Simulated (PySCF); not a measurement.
I4Ti (SMILES [I][Ti]([I])([I])[I]), singlet, geometry from GFN2-xTB (such geometries of metal compounds can be far from the true shape) (all electrons, no relativity).

Input for PySCF:
```python
from pyscf import gto, scf, dft

mol = gto.Mole()
mol.atom = '''
    Ti   -0.000000    0.000000   -0.000000
    I     2.095241   -0.595467   -1.496032
    I     0.787832    0.442030    2.483275
    I    -1.173643    2.168196   -0.950901
    I    -1.709430   -2.014759   -0.036342
'''
mol.basis = 'sto-3g'
mol.charge = 0
mol.spin = 0
mol.verbose = 4
mol.build()

mf = dft.UKS(mol)
mf.xc = 'pbe0'
mf.kernel()
mf.analyze()
```

What HOMO-LUMO gap does PBE0/STO-3G (PySCF) give?

5.72 eV

Give the dipole moment at the level PBE0/STO-3G.

0.00 D

Give the total energy at the level PBE0/STO-3G.

-28251.1171 Eh

What number of basis functions does PBE0/STO-3G give?

126

Predict the nuclear repulsion energy from PBE0/STO-3G.

3000.8426 Eh
